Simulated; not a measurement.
Start from `C=C[Si@H](O)[Si@@H](O)Cl` and change one atom or group to get `C=C[SiH](O)I`.

PBE0-D4/def2-TZVP geometries, multiplicity 1. Each molecule was computed in one conformer, which needn't be the lowest.

Elements past krypton have def2 core potentials.

```
                                      property  `C=C[Si@H](O)[Si@@H](O)Cl`
         HOMO–LUMO gap (B3LYP/def2-TZVPP) / eV                        6.31
            LUMO energy (PBE0/def2-TZVPP) / eV                       -0.86
             HOMO energy (PBE/def2-TZVPP) / eV                       -6.33
           HOMO energy (B3LYP/def2-TZVPP) / eV                       -7.37
size of the dipole moment (PBE/def2-TZVPP) / D                        1.21
             LUMO energy (PBE/def2-TZVPP) / eV                       -1.81
```

Problem. What does the change do to each property? (Estimate.)

Solution. The calculation gave: 
| property | `C=C[SiH](O)I` | shift |
| --- | --- | --- |
| HOMO–LUMO gap (B3LYP/def2-TZVPP) / eV | 6.11 | -0.20 |
| LUMO energy (PBE0/def2-TZVPP) / eV | -0.99 | -0.13 |
| HOMO energy (PBE/def2-TZVPP) / eV | -6.41 | -0.08 |
| HOMO energy (B3LYP/def2-TZVPP) / eV | -7.29 | 0.08 |
| size of the dipole moment (PBE/def2-TZVPP) / D | 1.83 | 0.62 |
| LUMO energy (PBE/def2-TZVPP) / eV | -1.94 | -0.13 |

Dipoles are sizes alone; their direction can turn.

B3LYP here is the variant with VWN-RPA as its local correlation; programs differ in this.

Spin–orbit coupling is left out; it splits and shifts lone-pair levels of the heavy atoms by tenths of an eV.

Positive LUMOs are unbound, so they and the gaps depend on the basis.

Wall-clock times of runs on species here (10 to 14 atoms): PBE0-D4/def2-TZVPP single point (2 runs), 1.9 to 3 s each on 2 to 4 threads, plus one NVIDIA H100 GPU for one of the runs; PBE0-D4/def2-TZVP relaxation (2 runs), 37 to 45 s each on 2 to 4 threads, plus one NVIDIA H100 GPU for one of the runs; PBE0-D4/def2-TZVP vibrational analysis, 2.5 min on 4 threads. They ran on AMD EPYC 7R13 or Arm Neoverse V2. The hosts and some GPUs were shared, so the times are rough. The program was a development build.
